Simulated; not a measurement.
Values are calculated unless marked as measured or tabulated.
Correlation energies from several functionals, in hartree. Species: K4+ [Ne] 3s2 3p3; O5+ [He] 2s1. Level of theory: non-relativistic Kohn-Sham, exchange-only B88, spin-polarised, spherical densities, point nucleus (a radial shooting solver on a logarithmic mesh with Libxc functionals). Every spin shell is full or empty, so the densities are truly spherical. Functionals are evaluated on that one density, not self-consistently.

functional       K4+        O5+
PW92         -1.2615   -0.22463
VWN5         -1.2680   -0.22568
PZ           -1.2546   -0.22386
Chachiyo     -1.2369   -0.22101
PBE         -0.57263  -0.057394
PBEsol      -0.67447  -0.074548
LYP         -0.63285  -0.077038
AM05         -1.1448   -0.19665
OP (B88)    -0.60531  -0.079910
revTPSS     -0.59206  -0.058051
r2SCAN      -0.57975  -0.057028
Tao-Mo      -0.52704  -0.040149

Of two timed runs behind this, the shorter took 0.12 s of wall time and the longer 0.18 s, on one thread (processor not recorded).
